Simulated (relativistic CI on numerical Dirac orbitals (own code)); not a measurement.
# Line list: Electric-dipole lines, Fl XLVII

Calculated at this level of theory: Dirac-Coulomb-Breit CI, orbitals from a KLI potential per configuration, model QED (radiative potential, 1s self-energy scaled to tabulated hydrogen-like ionisation energies up to Z = 110 and extrapolated), unscaled Slater integrals (own radial code, finite nucleus).

CI space (outside the closed core [Kr] 4d10): 4f¹⁴5s²5p⁶, 4f¹⁴5s²5p⁵5d, 4f¹⁴5s²5p⁵5f, 4f¹⁴5s5p⁶5d, 4f¹⁴5s²5p⁵5g, 4f¹⁴5s5p⁶5f, 4f¹⁴5s²5p⁵6s, 4f¹⁴5s5p⁶5g, 4f¹⁴5s²5p⁵6p, 4f¹⁴5s²5p⁵6d, 4f¹⁴5s5p⁶6s, 4f¹³5s²5p⁶5d, 4f¹⁴5s²5p⁵6f, 4f¹⁴5s5p⁶6p, 4f¹⁴5p⁶5d5f, 4f¹⁴5p⁶5d², 4f¹⁴5p⁵5d³, 4f¹⁴5p⁵5d²5f, 4f¹⁴5p⁵5d²5g, 4f¹⁴5p⁵5d²6s, 4f¹⁴5p⁶5f², 4f¹⁴5p⁵5d5f², 4f¹⁴5p⁵5f³, 4f¹⁴5p⁵5f²5g, 4f¹⁴5p⁵5f²6s, 4f¹⁴5p⁶5g², 4f¹⁴5p⁵5d5g², 4f¹⁴5p⁵5f5g², 4f¹⁴5p⁵5g³, 4f¹⁴5p⁵5g²6s. Double excitations out of closed p, d and f shells are left out; levels of such configurations are missing from the list, as are those of other unlisted configurations, and high levels can miss mixing partners. These lack a partner that the ground configuration has and come out too high: 4f¹⁴5s²5p⁵6p, 4f¹⁴5s²5p⁵6d, 4f¹³5s²5p⁶5d, 4f¹⁴5s²5p⁵6f.

| λ vac (nm) | Lower | Upper | A (s⁻¹) | E lower (eV) | E upper (eV) |
| --- | --- | --- | --- | --- | --- |
| 2.2492 | 4f¹⁴5s²5p⁶ ¹S0 [1] | 4f¹⁴5s²5p⁵6s ¹P°1 [23] | 6.88e+12 | 0.00 | 551.24 |
| 2.5654 | 4f¹⁴5s²5p⁶ ¹S0 [1] | 4f¹⁴5s²5p⁵5d ³D°1 [19] | 1.12e+13 | 0.00 | 483.30 |
| 2.8496 | 4f¹⁴5s²5p⁵5d ³F°3 [4] | 4f¹⁴5s²5p⁵6p ³D2 [27] | 4.60e+12 | 175.01 | 610.10 |
| 2.9100 | 4f¹⁴5s²5p⁵5g ³H°6 [33] | 4f¹⁴5s5p⁶5g ³G5 [102] | 5.64e+12 | 675.16 | 1101.22 |
| 2.9128 | 4f¹⁴5s²5p⁵5d ³F°3 [4] | 4f¹⁴5s5p⁶5d ³D2 [25] | 5.22e+12 | 175.01 | 600.66 |
| 2.9136 | 4f¹⁴5s²5p⁵5f ³G5 [14] | 4f¹⁴5s5p⁶5f ³F°4 [58] | 5.26e+12 | 456.78 | 882.31 |
| 2.9153 | 4f¹⁴5s²5p⁵5f ³G4 [12] | 4f¹⁴5s5p⁶5f ³F°3 [57] | 5.71e+12 | 446.20 | 871.48 |
| 2.9158 | 4f¹⁴5s²5p⁵5d ³F°4 [6] | 4f¹⁴5s5p⁶5d ³D3 [28] | 5.71e+12 | 218.83 | 644.05 |
| 2.9184 | 4f¹⁴5s²5p⁵5d ³P°1 [3] | 4f¹⁴5s5p⁶5d ³D1 [24] | 4.67e+12 | 173.33 | 598.17 |
| 4.5495 | 4f¹⁴5s²5p⁵5d ³D°2 [5] | 4f¹⁴5s²5p⁵5f ³F3 [13] | 1.60e+12 | 176.23 | 448.75 |
| 4.5539 | 4f¹⁴5s²5p⁵5d ³P°1 [3] | 4f¹⁴5s²5p⁵5f ³D2 [11] | 1.16e+12 | 173.33 | 445.59 |
| 4.5718 | 4f¹⁴5s²5p⁵5d ³F°3 [4] | 4f¹⁴5s²5p⁵5f ³G4 [12] | 1.96e+12 | 175.01 | 446.20 |
| 5.0936 | 4f¹⁴5s²5p⁶ ¹S0 [1] | 4f¹⁴5s²5p⁵5d ¹P°1 [9] | 2.80e+12 | 0.00 | 243.41 |
| 5.2027 | 4f¹⁴5s²5p⁵5d ¹D°2 [7] | 4f¹⁴5s²5p⁵5f ¹F3 [15] | 1.22e+12 | 221.17 | 459.48 |
| 5.2104 | 4f¹⁴5s²5p⁵5d ³F°4 [6] | 4f¹⁴5s²5p⁵5f ³G5 [14] | 1.47e+12 | 218.83 | 456.78 |
| 5.2198 | 4f¹⁴5s²5p⁵5d ³F°3 [21] | 4f¹⁴5s²5p⁵5f ³G4 [45] | 1.46e+12 | 517.94 | 755.47 |
| 5.2309 | 4f¹⁴5s²5p⁵5d ³D°3 [8] | 4f¹⁴5s²5p⁵5f ³F4 [16] | 1.34e+12 | 226.01 | 463.03 |
| 5.4306 | 4f¹⁴5s²5p⁵5f ³G4 [12] | 4f¹⁴5s²5p⁵5g ³H°5 [32] | 1.14e+12 | 446.20 | 674.51 |
| 5.6774 | 4f¹⁴5s²5p⁵5f ³G5 [14] | 4f¹⁴5s²5p⁵5g ³H°6 [33] | 1.04e+12 | 456.78 | 675.16 |
| 5.6848 | 4f¹⁴5s²5p⁵5f ³F4 [16] | 4f¹⁴5s²5p⁵5g ³G°5 [36] | 9.89e+11 | 463.03 | 681.13 |

Terms are leading LS components. Brackets give the number of a level in order of energy, since labels repeat. The list gives strong lines, with weight on those to low levels, without lines whose two gauges differ by over a factor of 2.5, among the lowest 400 of 5922 levels, so that lines to higher ones, which can be the strongest, are missing. Levels whose partners in the same complex of configurations lie outside the list can be far off, and so can their lines. Rates are taken at the computed energies, electric ones in the length gauge.

At this charge energies of transitions that change n are usually good to better than 1 %, and those within a shell (Δn = 0) to a few per cent.

Task: From the table, what is the radiative lifetime of 4f¹⁴5s²5p⁵6s ¹P°1?

Result: The listed rates from this level add up to about 6.88e+12 s⁻¹, 100 % of its decay; with all channels τ = 1.45e-13 s.

LS names give the leading component of a level, which can be under half, so a name can repeat, a term be missing and a line seem to break the LS rules.

The run behind this took 5.8 s on one thread of AMD EPYC 9R45 (Zen 5). The host was shared, so the time is rough.
